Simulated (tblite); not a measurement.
Start geometry of `FC1[C@H](F)[C+]([CH]C=1)CC` [radical] from a force field or distance geometry (Å):
```
atom  x, y, z in Å
C1     2.2028    0.0692    0.9470
C2     1.4042   -0.6445   -0.1463
C3    -0.0131   -0.2794   -0.1229
C4    -1.1551   -1.1435    0.0486
C5    -2.3891   -0.4510   -0.1745
C6    -2.0823    0.8116   -0.5118
F7    -3.0007    1.7505   -0.7928
C8    -0.5845    1.0698   -0.5041
F9    -0.1452    1.4378   -1.7372
H10    3.2386   -0.2430    0.9305
H11    1.7917   -0.1546    1.9409
H12    2.1624    1.1545    0.8076
H13    1.8347   -0.4135   -1.1066
H14    1.5221   -1.7312    0.0029
H15   -1.0923   -2.1943    0.2924
H16   -3.3800   -0.8694   -0.1025
H17   -0.3212    1.8431    0.2191
```

Question: What comes out of this run: GFN2-xTB geometry optimisation, gas phase in tblite?

Answer: 
```
atom  x, y, z in Å
C1     2.2676    0.2868    0.5557
C2     1.2892   -0.7896    0.1429
C3    -0.1043   -0.4013   -0.0261
C4    -1.1990   -1.2337   -0.2036
C5    -2.3689   -0.4874   -0.4758
C6    -2.0442    0.8455   -0.4648
F7    -2.8263    1.8478   -0.7071
C8    -0.5976    1.0310   -0.0629
F9     0.1125    1.8314   -0.8976
H10    3.2652   -0.1333    0.6471
H11    1.9876    0.7307    1.5110
H12    2.3106    1.0967   -0.1738
H13    1.6319   -1.2386   -0.8078
H14    1.3329   -1.6529    0.8268
H15   -1.1739   -2.3092   -0.1516
H16   -3.3457   -0.8980   -0.6652
H17   -0.5447    1.4860    0.9429
```

The energy falls by 0.364 eV over 116 L-BFGS steps, the largest force on an atom goes from 2.59 to 0.009 eV/Å, and the atoms move by 0.621 Å rms after alignment. The bond that changes most is C3–C4 (ends: carbon bonded to 3 C; carbon bonded to 2 C and H), which shortens by 0.056 Å. Bonds longer at the end by more than 0.005 Å: 3 of 17; shorter: 7. Among the angles that change most is C1–C2–C3, from 112.2° to 117.4°. Among the dihedrals that turn most is H13–C2–C3–C8, from -52° to -112°. Rotational constants go from 2980, 1120, 917.1 to 2967, 1244, 919.4 MHz. The orientation of the end geometry is arbitrary; only internal coordinates are fixed.

The run took 0.78 s on an Arm Neoverse V1 with one thread, shared host with 64 logical CPUs at a one-minute load of 40.

Its GFN2-xTB frequencies are all real (lowest 59 cm⁻¹). 3 starts were optimised and ended at 0.00, 0.01 and 0.03 kcal/mol (GFN2-xTB); the lowest of these is shown.

One conformer stands for the species.

The numbers are calculated, not measured.
